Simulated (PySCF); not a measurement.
Computed structure and properties of [Yb(NC)2]+

System: [Yb(NC)2]+ (singlet in the valence; each metal's 4f electrons, 13 of them, lie in its core potential, out of spins and levels); start: displaced along the imaginary mode (C2v). Method: PySCF 2.14.0, RKS TPSS, Yb lcecp-1-SVP with ECP59, N def2-SVP, C def2-SVP; non-relativistic Hamiltonian with scalar-relativistic core potentials where named; density fitting; no spin-orbit coupling.

Input of the relaxation:

```python
mol = gto.M(atom='''
Yb    -0.05017     0.00085    -0.00000
N      0.24996    -0.00421     2.12419
C      0.07193    -0.00121     3.33299
N      0.24996    -0.00421    -2.12419
C      0.07193    -0.00121    -3.33299''',
    basis={'Yb': 'lcecp-1-SVP', 'N': 'def2-SVP', 'C': 'def2-SVP'},
    ecp={'Yb': 'lcecp-1-SVP'},
    charge=1, spin=0)
mf = dft.RKS(mol, xc='TPSS')
mf.grids.atom_grid = (50, 194)  # f atoms: unpruned, at least (60, 302)
mf = mf.density_fit()  # fitting sets: Yb AutoAux, N def2-universal-JKFIT, C def2-universal-JKFIT
mf.conv_tol = 1e-08; mf.max_cycle = 55
mf.kernel(dm0)  # dm0: converged density of the start geometry
# quasi-Newton relaxation in Cartesian coordinates to a largest gradient under 0.00045 Eh/bohr, steps kept in the point group
```

Run from Python with OMP_NUM_THREADS=2; the lines above give its settings. Where DIIS fails, smearing, a level shift and second-order steps follow.
It took 3.8 min on 2 threads of Intel(R) Xeon(R) Platinum 8259CL CPU @ 2.50GHz (Skylake/Cascade Lake) (shared host), from the converged density of the start.

Course of the relaxation:

```csv
step,energy above end (eV),largest force component within the symmetry (eV/Å)
0,0.4773,1.207
1,0.4417,1.076
2,0.4082,0.435
3,0.3233,2.167
4,0.2486,2.080
5,0.1936,2.814
6,0.1149,1.140
7,0.1055,0.326
18,0.0022,0.068
19,0.0015,0.165
20,0.0010,0.164
21,0.0002,0.082
22,0.0000,0.039
23,0.0000,0.003
```
(The steps between are left out.)

Relaxed geometry (C2v):

```xyz
5

Yb   -1.0846    0.0183    0.0000
N     0.0805   -0.0014    1.7121
C     0.7586   -0.0128    2.7119
N     0.0805   -0.0014   -1.7121
C     0.7586   -0.0128   -2.7119
```

```json
{"contact": "Yb1–N2 (NC)", "Å": "2.071"}
{"contact": "Yb1–N4 (NC)", "Å": "2.071"}
```

On the finer grid (75, 302):

| Item | Value |
| --- | --- |
| HOMO | -11.58 eV |
| LUMO | -9.23 eV |
| Dipole about the centre of mass | 7.01 D |
| Set of Mulliken populations of Yb1 outside the core potential | s 2.26, p 6.16, d 1.04, f 0.03 |
| D3(BJ) dispersion energy (not in the energies) | -0.153 eV |

| atom | Mulliken (e) | Löwdin (e) | spin (e) |
| --- | --- | --- | --- |
| Yb1 | 1.51 | 1.21 | 0.00 |
| N2 | -0.30 | -0.21 | 0.00 |
| C3 | 0.05 | 0.11 | 0.00 |
| N4 | -0.30 | -0.21 | 0.00 |
| C5 | 0.05 | 0.11 | 0.00 |

The 4f levels lie in the core potential and are missing. Their spin isn't counted.

No frequency check is given for this geometry.

Taking off one NC (charge -1, singlet; the rest: singlet) in vacuum, both parts rigid, costs 14.24 eV; the small basis without counterpoise inflates it. Most of it is the attraction of opposite charges; other ways to part are cheaper, and one spin state was tried for the rest.

Rigid scan of NC along the line from its metal:

(distance to N2 (Å), energy (eV)): (1.77, 1.352), (1.87, 0.518), (1.97, 0.112), (2.07, 0.000), (2.17, 0.085), (2.27, 0.296), (2.47, 0.911), (2.77, 1.922), (3.17, 3.032), (3.67, 3.957)

One start shape was tried, so this needn't be the lowest isomer.

An lcecp potential fixes the number of 4f electrons, so in runs with it no electron can move into or out of that shell.
